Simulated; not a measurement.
Results of a calculation; reference values are marked as such.
Polarisability of the actinium ion Ac5+, [Hg] 6p4, at imaginary frequency. Level of theory: scalar-relativistic Kohn-Sham, LDA (Slater exchange, VWN5 correlation), spin-polarised, spherical densities, finite nucleus; open shells are filled with parallel spins first (spin-orbit coupling, left out, can overturn this in heavy ions); Fermi nuclear charge, rms radius 5.6697 fm (a radial shooting solver on a logarithmic mesh with Libxc functionals). Response by self-consistent Sternheimer equations with the Hartree and adiabatic LDA kernel, the relativistic mass of each level held fixed and spin-orbit coupling left out.

w (hartree)  alpha1(iw) (bohr^3)
0.00266                    6.359
0.0143                     6.358
0.0360                     6.352
0.0697                     6.334
0.118                      6.289
0.186                      6.190
0.280                      5.989
0.413                      5.615
0.605                      4.981
0.892                      4.047
1.35                       2.921
2.12                       1.845
3.59                      0.9897
6.94                      0.3977
17.5                     0.09655

Static values: alpha1 = 6.359 bohr^3 (0.9423 angstrom^3; uncoupled 10.55). C6 = 39.11, triple-dipole C9 = 175.2 atomic units. One-pole (London) frequency 4 C6 / (3 alpha1^2) = 1.290 hartree, against 2.341 for minus the highest occupied eigenvalue.

The run behind this took 1.6 s (wall time) on one thread (processor not recorded).
